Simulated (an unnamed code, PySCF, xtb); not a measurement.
Gas-phase reaction R1 + R2 → 2 P1, each structure at its B3LYP-D3(BJ)/def2-TZVP stationary point, reached from a drawn start (curvature not checked).
P1, BHO2 (SMILES O=BO) (charge 0, multiplicity 1):
```csv
atom,x (Å),y (Å),z (Å)
O,-0.8050,-0.3384,0.0615
B,0.4663,-0.0741,-0.1977
O,1.6323,0.1209,-0.4639
H,-1.2937,0.2917,0.6001
```
R1: B2O3 (SMILES O=BOB=O), charge 0, multiplicity 1.
R2: H2O (SMILES O), charge 0, multiplicity 1.

```csv
level,reaction energy (kcal/mol),"minus CCSD(T)/CBS(cc-pVTZ, cc-pVQZ)"
GFN2-xTB,2.41,8.22
HF/cc-pVQZ,-6.51,-0.70
PBE/def2-TZVPP,-6.99,-1.18
PBE-D4/def2-TZVPP,-6.64,-0.83
BLYP/def2-TZVPP,-6.29,-0.48
BLYP-D3(BJ)/def2-TZVPP,-5.71,0.10
BLYP-D4/def2-TZVPP,-5.63,0.18
revPBE-D4/def2-TZVPP,-6.23,-0.42
r2SCAN/def2-TZVPP,-7.01,-1.20
B3LYP-D3(BJ)/def2-TZVPP,-5.87,-0.06
BHLYP-D3(BJ)/def2-TZVPP,-6.01,-0.20
BHLYP-D4/def2-TZVPP,-5.96,-0.15
CAM-B3LYP/def2-TZVPP,-6.58,-0.77
wB97X-V/def2-TZVPP,-6.72,-0.91
B2PLYP/def2-TZVPP,-6.11,-0.30
MP2/cc-pVTZ,-6.15,-0.35
SCS-MP2/cc-pVDZ,-7.35,-1.55
SCS-MP2/cc-pVTZ,-5.87,-0.06
SCS-MP2/cc-pVQZ,-5.58,0.22
"CCSD(T)/CBS(cc-pVTZ, cc-pVQZ)",-5.81,0.00
```

 The comparison column counts from a level with limits of its own.

P less R. No zero-point or thermal terms. One arrangement of each flexible species, with no search for the lowest.

Cores are frozen in the correlated methods. CBS: X⁻³ extrapolation of the correlation energy, Hartree–Fock from the larger set.

Programs: the unnamed code with Gaussian orbitals; PySCF for the D3/D4 terms; xtb for the GFN methods. All values are computed, each at the level named.
